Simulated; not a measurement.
`OBC(F)S` and `OBC(F)Cl` differ in one atom or group.

PBE0-D4/def2-TZVP geometries, multiplicity 1. Each molecule was computed in one conformer, which needn't be the lowest.

```json
{"property": "HOMO energy (B3LYP/def2-TZVPP) / eV", "`OBC(F)S`": "-7.42"}
{"property": "LUMO energy (ωB97M-V/def2-TZVPP) / eV", "`OBC(F)S`": "1.14"}
{"property": "ideal-gas entropy at 298 K and 1 bar (rigid rotor, harmonic PBE0-D4/def2-TZVP) / J/(mol·K)", "`OBC(F)S`": "326"}
{"property": "LUMO energy (PBE/def2-TZVPP) / eV", "`OBC(F)S`": "-1.77"}
{"property": "HOMO energy (ωB97M-V/def2-TZVPP) / eV", "`OBC(F)S`": "-9.91"}
{"property": "zero-point energy (PBE0-D4/def2-TZVP) / kJ/mol", "`OBC(F)S`": "151.4"}
```

Q: Give the same properties after the change, and the shifts. (An estimate is asked.)

A: The calculation gave: 
```csv
property,`OBC(F)Cl`,shift
HOMO energy (B3LYP/def2-TZVPP) / eV,-8.31,-0.89
LUMO energy (ωB97M-V/def2-TZVPP) / eV,1.13,-0.01
"ideal-gas entropy at 298 K and 1 bar (rigid rotor, harmonic PBE0-D4/def2-TZVP) / J/(mol·K)",319,-7
LUMO energy (PBE/def2-TZVPP) / eV,-1.90,-0.13
HOMO energy (ωB97M-V/def2-TZVPP) / eV,-10.84,-0.93
zero-point energy (PBE0-D4/def2-TZVP) / kJ/mol,129.2,-22.2
```

With PBE0 the HOMO falls by 0.86 eV and the LUMO falls by 0.09 eV, so the gap widens by about 0.77 eV. PBE moves the HOMO by -0.67 eV and ωB97M-V by -0.93 eV. The zero-point energy changes by -22.2 kJ/mol with -3 modes.

B3LYP here is the variant with VWN-RPA as its local correlation; programs differ in this.

Positive LUMOs are unbound, so they and the gaps depend on the basis.

Wall times of runs on species here (8 to 9 atoms): PBE0-D4/def2-TZVPP single point (2 runs), 3.5 to 3.6 s each; B97M-V/def2-TZVPP single point (2 runs), 12 to 13 s each; wB97M-V/def2-TZVPP single point (2 runs), 14 s each; PBE0-D4/def2-TZVP relaxation (2 runs), 34 to 39 s each; PBE0-D4/def2-TZVP vibrational analysis (2 runs), 2.3 to 2.6 min each. They ran on 2 threads of Arm Neoverse V1 or Arm Neoverse V2. The hosts were shared with other jobs. The program was a development build.
